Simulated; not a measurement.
Polarisabilities and homonuclear dispersion coefficients (atomic units). All-electron calculation, non-relativistic Kohn-Sham, LDA (Slater exchange, Perdew-Wang correlation), spin-polarised, spherical densities, point nucleus; open shells are filled with parallel spins first. Program: a radial shooting solver on a logarithmic mesh with Libxc functionals. Response by self-consistent Sternheimer equations with the Hartree and adiabatic LDA kernel. "Uncoupled" leaves out the induced potential. Quadrupole and octupole values are given only where no p, d or f shell is open. The Sternheimer factor gamma scales a distant field gradient at the nucleus by 1 - gamma.

[
 {"species": "Cl", "configuration": "[Ne] 3s2 3p5", "alpha1 (bohr^3)": "15.81", "alpha1, uncoupled": "23.73", "alpha2 (bohr^5)": "-", "alpha3 (bohr^7)": "-", "C6": "100.5", "C8": "-", "Sternheimer gamma": "-", "recommended alpha1": "14.6 +/- 0.1"},
 {"species": "B3+", "configuration": "[He]", "alpha1 (bohr^3)": "0.02094", "alpha1, uncoupled": "0.02185", "alpha2 (bohr^5)": "0.003898", "alpha3 (bohr^7)": "0.001828", "C6": "0.002840", "C8": "0.002962", "Sternheimer gamma": "0.147", "recommended alpha1": "-"},
 {"species": "Be", "configuration": "[He] 2s2", "alpha1 (bohr^3)": "43.80", "alpha1, uncoupled": "80.58", "alpha2 (bohr^5)": "370.0", "alpha3 (bohr^7)": "5897", "C6": "263.9", "C8": "13560", "Sternheimer gamma": "0.855", "recommended alpha1": "37.74 +/- 0.03"},
 {"species": "H", "configuration": "1s1", "alpha1 (bohr^3)": "6.060", "alpha1, uncoupled": "5.903", "alpha2 (bohr^5)": "26.86", "alpha3 (bohr^7)": "296.9", "C6": "9.820", "C8": "242.6", "Sternheimer gamma": "0.387", "recommended alpha1": "4.50711 +/- 3e-05"},
 {"species": "Li2+", "configuration": "1s1", "alpha1 (bohr^3)": "0.06142", "alpha1, uncoupled": "0.06119", "alpha2 (bohr^5)": "0.02508", "alpha3 (bohr^7)": "0.02639", "C6": "0.01026", "C8": "0.02382", "Sternheimer gamma": "0.117", "recommended alpha1": "-"},
 {"species": "S", "configuration": "[Ne] 3s2 3p4", "alpha1 (bohr^3)": "21.22", "alpha1, uncoupled": "31.87", "alpha2 (bohr^5)": "-", "alpha3 (bohr^7)": "-", "C6": "146.4", "C8": "-", "Sternheimer gamma": "-", "recommended alpha1": "19.4 +/- 0.1"},
 {"species": "Br", "configuration": "[Ar] 3d10 4s2 4p5", "alpha1 (bohr^3)": "22.19", "alpha1, uncoupled": "33.74", "alpha2 (bohr^5)": "-", "alpha3 (bohr^7)": "-", "C6": "179.8", "C8": "-", "Sternheimer gamma": "-", "recommended alpha1": "21 +/- 1"}
]

Recommended values: Schwerdtfeger and Nagle, table of static dipole polarisabilities (2023 update), measured or computed.

Run times: 7 timed runs behind this needed 0.09 to 4.9 s of wall time each (median 0.21 s), on one thread (processor not recorded).
